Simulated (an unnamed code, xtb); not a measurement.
Two isomers of C3H5B2NO

Structure I: `Bc1ncoc1B`, a singlet. Structure II: `Bc1coc(B)n1`, a singlet. Both are isolated molecules in the gas phase, relaxed with B3LYP/def2-SVP; the shapes shown needn't be the lowest conformers.

I (Å):

```xyz
12

C     0.5070   -0.6355   -1.1510
C     0.0796   -2.7213   -1.1002
C     0.3269   -0.9962    0.1888
B     0.8365    0.7625   -1.7258
B     0.3759   -0.2327    1.5160
N     0.3396   -1.7704   -1.9403
O     0.0531   -2.3457    0.1879
H     0.9592    0.9007   -2.9140
H     0.9680    1.7007   -0.9845
H    -0.1167   -3.7725   -1.3131
H     0.6155    0.9439    1.5065
H     0.1748   -0.8168    2.5481
```

II (Å):

| atom | x (Å) | y (Å) | z (Å) |
| --- | --- | --- | --- |
| C | -0.3081 | -0.4891 | -1.0817 |
| C | -0.3251 | -1.8355 | -0.7368 |
| C | 1.3230 | -0.8745 | 0.3008 |
| B | -1.2645 | 0.2482 | -2.0285 |
| B | 2.5386 | -0.8148 | 1.2389 |
| N | 0.7583 | 0.0758 | -0.3952 |
| O | 0.6611 | -2.0955 | 0.1064 |
| H | -2.1531 | -0.3712 | -2.5609 |
| H | -1.1329 | 1.4249 | -2.2384 |
| H | -0.9739 | -2.6610 | -1.0262 |
| H | 2.9129 | -1.8113 | 1.7978 |
| H | 3.0901 | 0.2402 | 1.3911 |

Quicker runs give these differences E(II) − E(I): GFN2-xTB +6.08 kJ/mol; HF/STO-3G −5.22 kJ/mol (at GFN2-xTB geometries); r2SCAN-D4/def2-SVP +5.09 kJ/mol (at GFN2-xTB geometries).

Problem. Which of the two would you expect CCSD(T)/def2-SVP + ΔMP2/def2-TZVPP electronic energies to favour?

Solution. Too close to call at this level: CCSD(T)/def2-SVP + ΔMP2/def2-TZVPP gives E(II) − E(I) = +7.81 kJ/mol.

How the difference moves with the method:

| level | geometry | E(II) − E(I) (kJ/mol) | departure from the last row (kJ/mol) | job, with rough time for the two |
| --- | --- | --- | --- | --- |
| GFN2-xTB | GFN2-xTB | +6.08 | −1.73 | optimisation |
| HF/STO-3G | GFN2-xTB | −5.22 | −13.03 | single point, 2 s |
| r2SCAN-D4/def2-SVP | GFN2-xTB | +5.09 | −2.72 | single point, 11 s |
| B3LYP/def2-SVP | B3LYP/def2-SVP | +3.91 | −3.90 | optimisation, 1.9 min |
| HF/def2-SVP | B3LYP/def2-SVP | +8.94 | +1.13 | part of the CCSD(T) run |
| MP2/def2-SVP | B3LYP/def2-SVP | +6.82 | −0.99 | part of the CCSD(T) run |
| CCSD(T)/def2-SVP | B3LYP/def2-SVP | +7.20 | −0.61 | single point |
| CCSD(T)/def2-SVP + ΔMP2/def2-TZVPP | B3LYP/def2-SVP | +7.81 |  | single point, 2.2 min |

As drawn, both hold the same kinds of bond in the same numbers.

HF/STO-3G puts the two in the other order. The largest departure from CCSD(T)/def2-SVP + ΔMP2/def2-TZVPP is that of HF/STO-3G, 13.03 kJ/mol. The last row adds to CCSD(T) the change of the MP2 difference between the two basis sets, here +0.61 kJ/mol.

With thermal terms from frequencies at re-optimised GFN2-xTB minima (ideal gas, soft modes damped towards free rotors, one conformer each, 298.15 K, 1 atm): the zero-point term adds −0.54 kJ/mol; ΔH is +7.06 and ΔG +7.93 kJ/mol.

The correlated steps freeze 7 core orbitals. Programs: unnamed code, xtb 6.7.1; the last row on 2 threads of Intel(R) Xeon(R) Processor @ 2.50GHz (Skylake/Cascade Lake) on a shared host.
